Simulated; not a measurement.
Calculated with an electronic-structure code (gas phase, PBE0-D4/def2-TZVP geometries, no zero-point term in ΔE). CBS: MP2 limit from def2 TZ/QZ plus the TZ coupled-cluster correction, frozen cores. This one scheme is used for every species. DFT in def2-TZVPP. B3LYP here is the variant with VWN-RPA as its local correlation; programs differ in this. For Se outer-core shells are correlated without core-valence functions, which leaves a few kJ/mol of doubt a bond. Scalar relativity is left out up to krypton. One conformer a species, not always the lowest.

`[SiH3]C1=C[Se][SiH2]1` + H₂S → `SC1=C[Se][SiH2]1` + SiH₄  (substitution at a C–Si bond)

| level | ΔE (kJ/mol) |
| --- | --- |
| ωB97X-V | 49.2 |
| B3LYP | 46.8 |

(1) What does CCSD(T)/CBS give? (Best estimate.)

Largest T1 diagnostic among the species: 0.012.

Answers

(1) The program gave: +53.1 kJ/mol. The listed levels differ from it by -3.9, -6.3 kJ/mol.

From PBE to PBE0 (25 % exact exchange), in def2-TZVPP and without D4, ΔE moves by +3.9 kJ/mol.

CCSD(T)/CBS has its own doubt, a few kJ/mol and more with outer-core shells, so smaller differences from it don't rank the levels.

Wall-clock times of runs on species here (3 to 11 atoms): PBE0-D4/def2-TZVPP single point (4 runs), 0.25 to 8.5 s each; CCSD(T)/def2-TZVPP single point (4 runs), 0.3 s to 9.2 min each. They ran on 2 to 4 threads of Arm Neoverse N1 or Intel Xeon Platinum 8259CL (where recorded). Some hosts were shared, so the times are rough. The program was a development build.
